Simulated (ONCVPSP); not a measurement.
**Ga: ONCV pseudisation with PW91, fully relativistic reference atom.**

```json
{"Element": "Ga (Z = 31)", "Generator": "ONCVPSP 4.0.1", "Type": "optimised norm-conserving Vanderbilt (ONCV)", "Functional": "PW91", "Relativity": "fully relativistic", "Frozen core": "[Ar] 3d10", "Valence charge": "3", "Reference configuration": "4s2 4p1", "Partial waves": "4s: rc 1.70 bohr, ncon 3, nbas 7, qcut 3.9 1/bohr, local; 4p: rc 2.30 bohr, ncon 5, nbas 10, qcut 4 1/bohr, 2 projectors, debl 3.9 Ha; d scattering state at 0.32 Ha: rc 1.70 bohr, ncon 4, nbas 8, qcut 6.7 1/bohr, 2 projectors, debl 1.2 Ha", "Local potential": "the s channel", "Core correction": "Teter function, fcfact 3, rcfact 1.25"}
```

Open shells are filled in proportion to 2j + 1.

All-electron outer shells of the reference configuration (PW91, scalar-relativistic, ld1.x):

```json
{"shell": "3p", "level (eV)": "-98.91", "outermost node (bohr)": "0.24", "outermost maximum (bohr)": "0.56"}
{"shell": "3d", "level (eV)": "-19.24", "outermost node (bohr)": "–", "outermost maximum (bohr)": "0.53"}
{"shell": "4s", "level (eV)": "-9.02", "outermost node (bohr)": "0.81", "outermost maximum (bohr)": "1.90"}
{"shell": "4p", "level (eV)": "-2.62", "outermost node (bohr)": "0.87", "outermost maximum (bohr)": "2.53"}
```

Is a potential produced?

No. ONCVPSP 4.0.1 stopped with "ERROR pspot: first pseudo wave function has node, program will stop": the optimised pseudo-wave of the first projector has a node, so the radial equation cannot be inverted for a potential. It happened in the d channel.

Cost: the ONCVPSP run behind this lasted 1.7 s of wall time on one thread (processor not recorded).
